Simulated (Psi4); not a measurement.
HB, charge -1, doublet, at the geometry of the source list (a state made from the parent by changing its charge; the spin is typed, not shown lowest) (a gas-phase anion, which may not be bound at this level). Base run: MP2/def2-TZVP (Psi4).

The Psi4 input:
```
memory 2 GB

molecule mol {
-1 2
B     0.322700    0.097900   -0.471900
H    -0.322700   -0.097900    0.471900
}

set {
  basis def2-tzvp
  reference uhf
}

energy('mp2')
print_variables()
```

Each row names what was changed in the base input (with any setting that the change needs).

| change | ΔE vs base (eV) | SCF-reference <S^2> | SCF cycles |
|---|---|---|---|
| base | 0.00 | 0.762 | 14 |
| charge = -2; multiplicity = 1 | 7.23 | 0.000 | 11 |
| charge = -1; multiplicity = 4 | 0.43 | 3.754 | 12 |
| charge = -1; multiplicity = 6 | 9.98 | 8.750 | 12 |
| charge = 0; multiplicity = 3 | ___ | ___ | 11 |
| charge = 0; multiplicity = 1 | ___ | 0.000 | 8 |
| charge = 1; multiplicity = 2 | 9.11 | 0.754 | 11 |

Question: What belongs in the gaps?

Answer: 
- charge = 0; multiplicity = 3, ΔE vs base (eV): 0.72
- charge = 0; multiplicity = 3, SCF-reference <S^2>: 2.003
- charge = 0; multiplicity = 1, ΔE vs base (eV): -0.21

Open shells are given as the SCF converged; they aren't shown to be the lowest states, and a large step between rows can be another state.

All states are at the same geometry, so the differences are vertical. Another spin state of an ion may lie lower. Anions depend strongly on diffuse functions, and one that lies above the neutral species isn't bound at this level. A row whose <S^2> is well above S(S+1) is a mixture of spin states.
